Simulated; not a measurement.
Species: Te IV. Configuration: [Kr] 4d9 5s2 5p1 6s1 (not the ground configuration).

All-electron calculation, scalar-relativistic Kohn-Sham, PBE, spin-unpolarised, spherical densities, point nucleus. Program: a radial shooting solver on a logarithmic mesh with Libxc functionals.

Energy parts (hartree):
| part | energy |
|---|---|
| total | -6790.26628 |
| kinetic | 7115.05698 |
| electron-nucleus | -16348.53149 |
| Hartree | 2617.10641 |
| exchange-correlation | -173.89818 |

Orbitals (lengths in bohr, moments of r in powers of bohr; r(90%) holds 90 % of the orbital's charge):
[
 {"orbital": "1s", "occ.": "2", "eigenvalue (hartree)": "-1164.057", "r(90%)": "0.0500", "<r^2>": "0.001048"},
 {"orbital": "2s", "occ.": "2", "eigenvalue (hartree)": "-179.9535", "r(90%)": "0.185", "<r^2>": "0.01694"},
 {"orbital": "2p", "occ.": "6", "eigenvalue (hartree)": "-161.7138", "r(90%)": "0.170", "<r^2>": "0.01340"},
 {"orbital": "3s", "occ.": "2", "eigenvalue (hartree)": "-37.15382", "r(90%)": "0.473", "<r^2>": "0.1185"},
 {"orbital": "3p", "occ.": "6", "eigenvalue (hartree)": "-31.22539", "r(90%)": "0.480", "<r^2>": "0.1189"},
 {"orbital": "3d", "occ.": "10", "eigenvalue (hartree)": "-22.26728", "r(90%)": "0.466", "<r^2>": "0.1042"},
 {"orbital": "4s", "occ.": "2", "eigenvalue (hartree)": "-7.65379", "r(90%)": "1.10", "<r^2>": "0.6526"},
 {"orbital": "4p", "occ.": "6", "eigenvalue (hartree)": "-5.80283", "r(90%)": "1.19", "<r^2>": "0.7532"},
 {"orbital": "4d", "occ.": "9", "eigenvalue (hartree)": "-3.08979", "r(90%)": "1.43", "<r^2>": "1.034"},
 {"orbital": "5s", "occ.": "2", "eigenvalue (hartree)": "-1.79939", "r(90%)": "2.62", "<r^2>": "3.770"},
 {"orbital": "5p", "occ.": "1", "eigenvalue (hartree)": "-1.35250", "r(90%)": "3.03", "<r^2>": "4.973"},
 {"orbital": "6s", "occ.": "1", "eigenvalue (hartree)": "-0.70741", "r(90%)": "5.42", "<r^2>": "16.67"}
]

The highest occupied level is 6s at -19.250 eV. The density falls to 0.001 e/bohr^3 at r = 4.65 bohr. Summed over all electrons, <r^2> = 46.42 bohr^2, which gives a Langevin (diamagnetic) susceptibility term of -36.8 x 10^-6 cm^3/mol.

Run time: the run behind this took 0.17 s (wall time) on one thread of Arm Neoverse N1. The host was shared, so the time is rough.
